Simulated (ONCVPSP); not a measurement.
# Plane-wave convergence, ONCV potential for radium

radium (Ra), optimised norm-conserving Vanderbilt (ONCV), made with ONCVPSP 4.0.1 (LDA (Perdew-Wang 92), fully relativistic). Core [Xe] 4f14 5d10, reference 6s2 6p6 7s2. Waves: 6s+7s: rc 3.05 bohr, ncon 4, nbas 7, qcut 3.2 1/bohr, 2 projectors; 6p: rc 3.05 bohr, ncon 5, nbas 9, qcut 5.6 1/bohr, 1 projector; d scattering state at 0.45 Ha: rc 3.05 bohr, ncon 3, nbas 6, qcut 2.9 1/bohr, local. Local part: the d channel. Core correction: Teter function, parameters optimised by the program.

Open shells are filled in proportion to 2j + 1.

In the d channel the program set the typed energies aside and used 0.050 Ha (j = l + 1/2; the other j can differ).

Problem. For each optimised wave give the share of its norm inside rc, the residual kinetic energy above qcut (Ha) and the cutoffs (Ha) for errors of 10, 1, 0.1 and 0.01 mHa per electron.

Solution.

```json
{"wave": "6s", "norm inside rc": "0.983", "residual KE": "4.9e-05", "10 mHa": "1.6", "1 mHa": "2.6", "0.1 mHa": "4.7", "0.01 mHa": "12.2"}
{"wave": "7s", "norm inside rc": "0.127", "residual KE": "1.9e-04", "10 mHa": "1.4", "1 mHa": "3.2", "0.1 mHa": "6.1", "0.01 mHa": "16.5"}
{"wave": "6p j=3/2", "norm inside rc": "0.878", "residual KE": "5.1e-08", "10 mHa": "6.0", "1 mHa": "9.0", "0.1 mHa": "11.1", "0.01 mHa": "12.8"}
{"wave": "6p j=1/2", "norm inside rc": "0.944", "residual KE": "4.9e-08", "10 mHa": "3.4", "1 mHa": "8.5", "0.1 mHa": "10.8", "0.01 mHa": "12.7"}
{"wave": "d projector 1 j=5/2", "norm inside rc": "0.080", "residual KE": "1.0e-05", "10 mHa": "1.5", "1 mHa": "2.5", "0.1 mHa": "3.4", "0.01 mHa": "4.2"}
{"wave": "d projector 1 j=3/2", "norm inside rc": "0.336", "residual KE": "7.4e-05", "10 mHa": "2.2", "1 mHa": "3.2", "0.1 mHa": "4.1", "0.01 mHa": "7.2"}
```

The occupied waves need 9.0 Ha and 11 Ha for 1 and 0.1 mHa.

The ONCVPSP run behind this took 9.1 s (wall time) on one thread (processor not recorded).
